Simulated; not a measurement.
Neutral dysprosium, configuration [Xe] 4f10 6s1 5d1 (not the ground configuration). Method: Dirac Kohn-Sham, Wu-Cohen GGA, spin-unpolarised, spherical densities, point nucleus; open shells fill j = l - 1/2 first; computed with a radial shooting solver on a logarithmic mesh with Libxc functionals.

Normalised radial functions P(r) = r R(r) (large component), r in bohr:

```
   r/bohr * 6s1/2 (the largest magnitude, 0.541, reaches the edge; | marks zero)
 0.003879                             | *
 0.006319                             | *
  0.01029                             | *
  0.01677                             | *
  0.02732                             *
  0.04486                          *  |
  0.07308                          *  |
    0.119                             | *
   0.1939                             |    *
   0.3159                         *   |
   0.5147                        *    |
   0.8384                             |         *
    1.377                             |     *
    2.243            *                |
    3.654  *                          |
    5.952             *               |
    9.697                          *  |
     15.8                             *
```

6s1/2: eigenvalue -3.496 eV, 5 radial nodes at r = 0.0256, 0.101, 0.264, 0.614, 1.58 bohr, <r> = 4.21 bohr, 90 % of the charge inside 6.27 bohr.

Run time: the calculation behind this took 0.3 s of wall time on one thread (processor not recorded).
